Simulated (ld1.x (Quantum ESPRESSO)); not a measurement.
**LDA (PZ) PAW dataset for Bk, scalar-relativistic all-electron reference.**

The input file (ld1.x (Quantum ESPRESSO) 7.5):

```
&input
   title='Bk', zed=97., rel=1, dft='PZ', iswitch=3,
   config='[Rn] 5f8 6d1 6f-2 7s2 7p0',
   nld=4, rlderiv=3.80, eminld=-2.0, emaxld=5.0, deld=0.02
 /
 &inputp
   pseudotype=3, lpaw=.true., tm=.true., lloc=-1, rcloc=2.90,
   nlcc=.true., new_core_ps=.true., rcore=3.40,
   which_augfun='PSQ', rmatch_augfun_nc=.true.,
   file_pseudopw='Bk.UPF', file_wfcaegen='ae.wfc', file_wfcncgen='nc.wfc', file_beta='beta', file_chi='chi', file_wfcusgen='us.wfc'
 /
8
7S  1  0   2.00   0.00  2.95  3.45  0.0
7S  1  0   0.00   3.70  2.95  3.45  0.0
7P  2  1   0.00   0.00  2.60  3.50  0.0
7P  2  1   0.00   0.90  2.60  3.50  0.0
6D  3  2   1.00   0.00  2.65  3.30  0.0
6D  3  2   0.00   0.30  2.65  3.30  0.0
6F  4  3  -2.00   0.05  2.75  3.35  0.0
6F  4  3  -2.00   2.60  2.75  3.35  0.0
 &test
   configts(1)='6d1 7s2 7p0'
 /
```

Command:

```bash
ld1.x < Bk.in > Bk.out
```

Output (shortened: banner, matrices, multipoles, cross overlaps and the repeated all-electron block are left out):

```
[... start of the log left out ...]

     ------------------------ End of All-electron run ------------------------

     --------------------- Generating PAW atomic setup --------------------

      Generating local potential from pseudized AE potential:
      Matching radius rcloc =   2.9000

      Local pseudo, rcloc= 2.931 Estimated cut-off energy=     2.89 Ry

      Computing core charge for nlcc:

       r > 3.41 : true rho core
      Core charge pseudized with two Bessel functions
      Integrated core pseudo-charge :   3.72
      Wfc-us  7S rcutus= 3.491  Estimated cut-off energy=     3.78 Ry
      Wfc-us  7S rcutus= 3.491  Estimated cut-off energy=     4.29 Ry
      Wfc-us  7P rcutus= 3.491  Estimated cut-off energy=     5.70 Ry
      Wfc-us  7P rcutus= 3.491  Estimated cut-off energy=     7.00 Ry
      Wfc-us  6D rcutus= 3.321  Estimated cut-off energy=    10.40 Ry
      Wfc-us  6D rcutus= 3.321  Estimated cut-off energy=    13.46 Ry
      Wfc-us  6F rcutus= 3.321  Estimated cut-off energy=    12.56 Ry
      Wfc-us  6F rcutus= 3.321  Estimated cut-off energy=    17.84 Ry

     Required augmentation: PSQ   radius:    3.500000
      Problem with multipole  7  3:  8  3 l3=  6     -0.0000107

     Q pseudized with Bessel functions
     Expected ecutrho=      75.0978 due to l1=  3   l2=  3

 %%%%%%%%%%%%%%%%%%%%%%%%%%%%%%%%%%%%%%%%%%%%%%%%%%%%%%%%%%%%%%%%%%%%%%%%%%%%%%
     Error in routine new_paw_hamiltonian (1):
     negative rho
 %%%%%%%%%%%%%%%%%%%%%%%%%%%%%%%%%%%%%%%%%%%%%%%%%%%%%%%%%%%%%%%%%%%%%%%%%%%%%%

     stopping ...
```

The run stopped because the spherical valence density built from the smooth waves and the augmentation charge turned negative at some radius.

The run took about 0.3 s on one core of a shared server CPU.
